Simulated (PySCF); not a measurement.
Compound: InMe2(tfac), C7H10F3InO2.
Bonds: In1–C2, In1–C6, In1–O10, In1–O19, O10–C11, C11–C12, C11–C13, C13–C14, C14–C15, C14–O19, C15–F16, C15–F17, C15–F18. Hydrogens: H3, H4, H5 on C2; H7, H8, H9 on C6; H20, H21, H22 on C12; H23 on C13.

Computed by this run: PySCF 2.14.0, PBE0-D3(BJ)/def2-SVP geometry optimisation, gas phase, def2 core potentials past Kr; density fitting, grid level 1; the optimiser is geomeTRIC in internal coordinates, started from a GFN2-xTB structure with every atom displaced at random (about 0.03 Å).

Step 19: E = -24807.0226 eV
```
atom  x, y, z in Å  |  force x, y, z in eV/Å
In1     1.4649   -0.1218    1.1153    0.020  -0.009  -0.046
C2      0.6602   -0.2842    3.0985    0.070  -0.035  -0.086
H3     -0.4279   -0.1385    3.0536    0.001   0.007   0.018
H4      1.1076    0.4744    3.7565   -0.034  -0.001   0.001
H5      0.8754   -1.2801    3.5109   -0.021  -0.007   0.021
C6      3.2923   -0.0391   -0.0012    0.004  -0.013   0.068
H7      3.0476   -0.0937   -1.0703    0.001   0.000  -0.025
H8      3.9451   -0.8837    0.2625    0.000   0.009  -0.018
H9      3.8292    0.8985    0.2011    0.001   0.004  -0.009
O10     0.2057    1.4517    0.2167   -0.070  -0.003   0.006
C11    -0.8144    1.3366   -0.5148    0.051   0.016  -0.038
C12    -1.5332    2.6117   -0.8509    0.012  -0.001   0.025
C13    -1.3178    0.1238   -1.0400    0.021  -0.053  -0.036
C14    -0.7700   -1.1376   -0.8210   -0.009  -0.001  -0.046
C15    -1.4928   -2.3377   -1.4557   -0.129  -0.012   0.066
F16    -2.3382   -1.9806   -2.4255    0.023   0.006   0.026
F17    -2.2054   -2.9674   -0.5159    0.081  -0.011  -0.035
F18    -0.6259   -3.1996   -1.9678    0.038  -0.003   0.027
O19     0.2316   -1.4710   -0.1355   -0.040   0.067   0.073
H20    -0.8307    3.2984   -1.3462    0.010   0.014  -0.005
H21    -1.8462    3.0965    0.0861   -0.004   0.020   0.004
H22    -2.4089    2.4542   -1.4921    0.011   0.003   0.001
H23    -2.1908    0.1786   -1.6858   -0.036   0.002   0.008
```

Step 20: E = -24807.0280 eV
```
atom  x, y, z in Å  |  force x, y, z in eV/Å
In1     1.4414   -0.1262    1.1333    0.043   0.026  -0.081
C2      0.6471   -0.2653    3.1185    0.090  -0.007   0.002
H3     -0.4388   -0.0996    3.0900    0.011   0.010   0.000
H4      1.1186    0.4902    3.7641   -0.055  -0.001   0.009
H5      0.8502   -1.2591    3.5424   -0.021  -0.010  -0.002
C6      3.2552   -0.0827   -0.0088    0.024  -0.036   0.122
H7      2.9962   -0.1478   -1.0736   -0.006   0.011  -0.030
H8      3.8909   -0.9393    0.2593    0.001   0.012  -0.028
H9      3.8189    0.8423    0.1764   -0.009   0.018  -0.013
O10     0.1953    1.4601    0.2248   -0.074   0.000   0.011
C11    -0.8155    1.3524   -0.5192    0.032  -0.037  -0.046
C12    -1.5226    2.6314   -0.8671    0.030  -0.019   0.044
C13    -1.3232    0.1394   -1.0468    0.028  -0.028  -0.005
C14    -0.7913   -1.1233   -0.8069    0.077  -0.050   0.013
C15    -1.4563   -2.3414   -1.4603   -0.171  -0.014   0.117
F16    -2.4784   -2.0245   -2.2574    0.024   0.024   0.008
F17    -1.9222   -3.1513   -0.5062    0.040   0.013  -0.126
F18    -0.5686   -3.0153   -2.1821    0.021  -0.053  -0.035
O19     0.1931   -1.4603   -0.0963   -0.028   0.111   0.068
H20    -0.8045    3.3216   -1.3329    0.018   0.024  -0.020
H21    -1.8620    3.1090    0.0644   -0.012   0.016   0.010
H22    -2.3797    2.4803   -1.5343    0.010   0.006   0.001
H23    -2.1866    0.1992   -1.7032   -0.074  -0.017  -0.019
```

Question: Estimate the geometry and energy of step 21. (The exact step hangs on the optimiser's Hessian estimate; all steps are aligned on step 20, rigid shifts and turns removed.)

Answer: E = -24807.0320 eV, largest force 0.142 eV/Å
```
atom  x, y, z in Å  |  force x, y, z in eV/Å
In1     1.4449   -0.1174    1.1277    0.069  -0.023  -0.040
C2      0.6375   -0.2657    3.1059   -0.007   0.001   0.001
H3     -0.4475   -0.0995    3.0601   -0.019  -0.009  -0.001
H4      1.0860    0.4892    3.7668    0.010  -0.001   0.013
H5      0.8292   -1.2633    3.5264   -0.001   0.003   0.000
C6      3.2743   -0.0743    0.0145   -0.027   0.037  -0.057
H7      3.0195   -0.1328   -1.0539    0.019  -0.001   0.024
H8      3.9176   -0.9262    0.2740    0.006  -0.010   0.019
H9      3.8263    0.8584    0.1991    0.003  -0.006   0.013
O10     0.2067    1.4591    0.2007   -0.010  -0.108   0.027
C11    -0.8105    1.3441   -0.5336   -0.014   0.078  -0.022
C12    -1.5036    2.6326   -0.8758   -0.003   0.011  -0.036
C13    -1.3334    0.1290   -1.0434   -0.005   0.043  -0.002
C14    -0.7991   -1.1321   -0.7974    0.033  -0.096  -0.010
C15    -1.4742   -2.3501   -1.4502   -0.039  -0.004   0.119
F16    -2.5739   -2.0373   -2.1361    0.004   0.025  -0.026
F17    -1.8225   -3.2282   -0.5091    0.065   0.037  -0.120
F18    -0.6267   -2.9448   -2.2873   -0.017  -0.018   0.038
O19     0.1963   -1.4604   -0.0983   -0.066   0.083   0.022
H20    -0.7757    3.3178   -1.3385   -0.024  -0.027   0.018
H21    -1.8412    3.1114    0.0572    0.011  -0.018  -0.017
H22    -2.3606    2.4975   -1.5458   -0.012  -0.005  -0.011
H23    -2.2121    0.1825   -1.6846    0.023   0.008   0.047
```

The energy changes by -0.0040 eV. The first-order estimate −F·Δx gives -0.0113 eV and the mean of the old and new forces, exact on a quadratic surface, -0.0039 eV. The step makes an angle of 84° with the force vector and moves no atom by more than 0.155 Å.

What follows is the cost of the whole optimisation. On 2 threads, AMD EPYC 9R45 (x86_64), no GPU, on a shared host, this took 6.2 min wall, 16 min CPU and 1.8 GiB of memory at its peak.
